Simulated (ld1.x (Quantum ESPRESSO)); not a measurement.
Logarithmic derivatives: Sc, RRKJ

* Element: scandium
* Generator: ld1.x (Quantum ESPRESSO) 7.5
* Type: norm-conserving RRKJ (Kleinman–Bylander form)
* Functional: PBE
* Relativity: scalar-relativistic
* Frozen core: [Ne]
* Valence charge: 11
* Reference configuration: 3s2 3p6 3d1 4s1 4p0 (charge +1)
* Partial waves: 3s (bound): rc 1.25 bohr; 3p (bound): rc 1.60 bohr; 3d (bound): rc 2.00 bohr
* Local potential: all-electron potential smoothed inside 1.30 bohr (lloc = -2)
* Core correction: none
* rho0: 0.02

Occupied shells without a wave of their own: 4s. They enter only through the test configuration that unscreens the potential.

The phase is arctan(r·u′/u) with u = r·R(r), unwrapped; energies in Ry, scanned from -7 to 5 Ry. A pole is an energy at which the radial function vanishes at the test radius. The pseudo phase is shifted by a multiple of π to meet the all-electron one at the reference energy, and phase errors are pseudo minus all-electron; the curves can meet again beyond the range given. Levels narrower than the energy grid can be missing from the lists of poles.

Task: For each channel, where are the poles, and over which energies does the pseudopotential scatter like the atom?

Result:

```json
{"channel": "s", "radius (bohr)": "2.20", "reference energy (Ry)": "-4.56", "poles, all-electron": "-4.38, 4.84", "poles, pseudo": "-4.38", "unbroken range about the reference energy with phases within 0.05 rad": "below 0.2", "phase error 1 Ry above the reference energy (rad)": "+0.000"}
{"channel": "p", "radius (bohr)": "2.20", "reference energy (Ry)": "-2.99", "poles, all-electron": "-2.68", "poles, pseudo": "-2.68", "unbroken range about the reference energy with phases within 0.05 rad": "the whole range", "phase error 1 Ry above the reference energy (rad)": "-0.000"}
{"channel": "d", "radius (bohr)": "2.20", "reference energy (Ry)": "-0.73", "poles, all-electron": "-0.05", "poles, pseudo": "-0.03", "unbroken range about the reference energy with phases within 0.05 rad": "below 1.4", "phase error 1 Ry above the reference energy (rad)": "+0.012"}
```

Phases in the d channel:

| E (Ry) | all-electron | pseudo |
| --- | --- | --- |
| -7.00 | 1.391 | 1.391 |
| -6.48 | 1.383 | 1.383 |
| -5.96 | 1.374 | 1.374 |
| -5.44 | 1.364 | 1.364 |
| -4.92 | 1.351 | 1.351 |
| -4.40 | 1.336 | 1.336 |
| -3.88 | 1.317 | 1.317 |
| -3.36 | 1.291 | 1.292 |
| -2.84 | 1.256 | 1.257 |
| -2.32 | 1.200 | 1.202 |
| -1.80 | 1.093 | 1.097 |
| -1.28 | 0.779 | 0.786 |
| -0.76 | -0.728 | -0.728 |
| -0.24 | -1.483 | -1.478 |
| 0.28 | -1.675 | -1.663 |
| 0.80 | -1.789 | -1.766 |
| 1.32 | -1.904 | -1.859 |
| 1.84 | -2.073 | -1.973 |
| 2.36 | -2.411 | -2.150 |
| 2.88 | -3.179 | -2.492 |
| 3.40 | -3.962 | -3.161 |
| 3.92 | -4.304 | -3.847 |
| 4.44 | -4.462 | -4.201 |
| 4.96 | -4.552 | -4.376 |

The run behind this needed 2.3 s of wall time on one thread (processor not recorded).
